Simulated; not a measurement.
Species: Gd61+. Configuration: 1s1 2s2 (not the ground configuration). Method: Dirac Kohn-Sham, PBE, spin-unpolarised, spherical densities, finite nucleus; Fermi nuclear charge, rms radius 5.1569 fm; computed with a radial shooting solver on a logarithmic mesh with Libxc functionals.

Radial electron density D(r) = 4 pi r^2 rho(r):

r (bohr),D(r) (e/bohr)
0.001831,6.120
0.002218,8.170
0.002666,10.67
0.00323,13.91
0.003883,17.67
0.004705,22.26
0.005656,27.16
0.006853,32.51
0.008237,37.37
0.009981,41.43
0.01209,43.57
0.01454,43.01
0.01761,39.26
0.02117,32.93
0.02565,24.87
0.03083,17.98
0.03736,14.16
0.04491,15.01
0.05441,19.54
0.06593,24.25
0.07925,25.16
0.09603,20.81
0.1154,13.50
0.1399,6.374
0.1681,2.226
0.2037,0.4925
0.2448,0.07274
0.2967,0.005519

D(r) has 2 maxima, at r = 0.0128, 0.0749 bohr, and minima at 0.0395 bohr, inside which lie 1.05 electrons.

Time and hardware: the run behind this needed 0.03 s of wall time on one thread (processor not recorded).
